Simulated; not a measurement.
Spin polarisation of the 6d5 shell in Hs+. Start: [Rn] 5f14 6d(up 2.5, down 2.5) 7s2; electrons of 6d are moved from spin down to spin up, other shells keep equal spins. Method: scalar-relativistic Kohn-Sham, PBEsol, spin-polarised, spherical densities, finite nucleus; Fermi nuclear charge, rms radius of each element as measured or else 0.836 A^(1/3) + 0.57 fm; computed with a radial shooting solver on a logarithmic mesh with Libxc functionals.

moment (Bohr magnetons),E - E(0) (eV),e(6d up) (eV),e(6d down) (eV),7s down minus up (eV),5f down minus up (eV)
0,0.000,-14.192,-14.192,0.000,0.000
1,-0.142,-14.462,-13.892,0.458,0.113
2,-0.570,-14.705,-13.560,0.921,0.226
3,-1.288,-14.921,-13.193,1.395,0.340
4,-2.300,-15.111,-12.787,1.883,0.454
5,-3.613,-15.274,-12.338,2.388,0.568

At moment 5 the spin-polarisation energy is -3.613 eV and the 6d exchange splitting 2.935 eV, that is 0.587 eV per Bohr magneton; E = -I m^2/4 would give I = 0.578 eV.

Timing: 6 timed runs behind this took 0.47 to 0.5 s of wall time each (median 0.49 s), on one thread (processor not recorded).
